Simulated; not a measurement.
Ionisation ladder of thorium, from Th22+ to Th43+. Each ion is in the ground configuration listed by NIST, and IE = E(next ion) - E(this ion). All-electron calculation, Dirac Kohn-Sham, relativistic LDA (MacDonald-Vosko exchange, VWN5 correlation), spin-unpolarised, spherical densities, finite nucleus; open shells fill j = l - 1/2 first; Fermi nuclear charge, rms radius 5.7848 fm. Program: a radial shooting solver on a logarithmic mesh with Libxc functionals.

| species | configuration | E (hartree) | IE, Delta-SCF (eV) | <r> HOMO (bohr) | IE, NIST (eV) | kind | error (eV) |
|---|---|---|---|---|---|---|---|
| Th22+ | [Xe] 4f14 | -26270.0162 | 633.01 | 0.741 | 650 | theory | -17.0 |
| Th23+ | [Kr] 4d10 4f14 5s2 5p5 | -26246.7536 | 663.86 | 0.735 | 680 | theory | -16.1 |
| Th24+ | [Kr] 4d10 4f14 5s2 5p4 | -26222.3573 | 694.96 | 0.729 | 720 | theory | -25.0 |
| Th25+ | [Kr] 4d10 4f14 5s2 5p3 | -26196.8179 | 726.29 | 0.723 | 750 | theory | -23.7 |
| Th26+ | [Kr] 4d10 4f14 5s2 5p2 | -26170.1271 | 819.76 | 0.665 | 830 | theory | -10.2 |
| Th27+ | [Kr] 4d10 4f14 5s2 5p1 | -26140.0014 | 854.08 | 0.660 | 870 | theory | -15.9 |
| Th28+ | [Kr] 4d10 4f14 5s2 | -26108.6147 | 951.04 | 0.641 | 970 | theory | -19.0 |
| Th29+ | [Kr] 4d10 4f14 5s1 | -26073.6645 | 986.29 | 0.637 | 1010 | theory | -23.7 |
| Th30+ | [Kr] 4d10 4f14 | -26037.4189 | 1153.1 | 0.355 | 1090 | theory | +63.1 |
| Th31+ | [Kr] 4d10 4f13 | -25995.0428 | 1213.8 | 0.351 | 1160 | theory | +53.8 |
| Th32+ | [Kr] 4d10 4f12 | -25950.4378 | 1275.5 | 0.347 | 1240 | theory | +35.5 |
| Th33+ | [Kr] 4d10 4f11 | -25903.5629 | 1338.4 | 0.343 | 1310 | theory | +28.4 |
| Th34+ | [Kr] 4d10 4f10 | -25854.3776 | 1402.4 | 0.339 | 1380 | theory | +22.4 |
| Th35+ | [Kr] 4d10 4f9 | -25802.8418 | 1467.4 | 0.336 | 1460 | theory | +7.4 |
| Th36+ | [Kr] 4d10 4f8 | -25748.9157 | 1533.5 | 0.332 | 1530 | theory | +3.5 |
| Th37+ | [Kr] 4d10 4f7 | -25692.5599 | 1600.7 | 0.329 | 1600 | theory | +0.7 |
| Th38+ | [Kr] 4d10 4f6 | -25633.7357 | 1682.0 | 0.322 | 1680 | theory | +2.0 |
| Th39+ | [Kr] 4d10 4f5 | -25571.9233 | 1751.9 | 0.318 | 1760 | theory | -8.1 |
| Th40+ | [Kr] 4d10 4f4 | -25507.5417 | 1822.9 | 0.315 | 1830 | theory | -7.1 |
| Th41+ | [Kr] 4d10 4f3 | -25440.5525 | 1894.9 | 0.312 | 1910 | theory | -15.1 |
| Th42+ | [Kr] 4d10 4f2 | -25370.9175 | 1967.9 | 0.309 | 1980 | theory | -12.1 |
| Th43+ | [Kr] 4d10 4f1 | -25298.5989 | 2041.9 | 0.306 | 2060 | theory | -18.1 |

Reference values: NIST Atomic Spectra Database (exp. = measured, semi-emp. = semi-empirical, theory = theoretical value adopted there). The ionisation energy per charge of the ion left behind rises most, in proportion, at Th30+ ([Kr] 4d10 4f14), from 32.876 to 37.197 eV. Spin polarisation and multiplet splitting are left out, so open shells lie too high by an amount that depends on their filling.

Beside tabulated values, note that spin-unpolarised runs miss the spin-polarisation part of the exchange energy of open shells.

Cost: 23 timed runs behind this needed 0.1 to 0.16 s of wall time each (median 0.12 s), on one thread (processor not recorded).
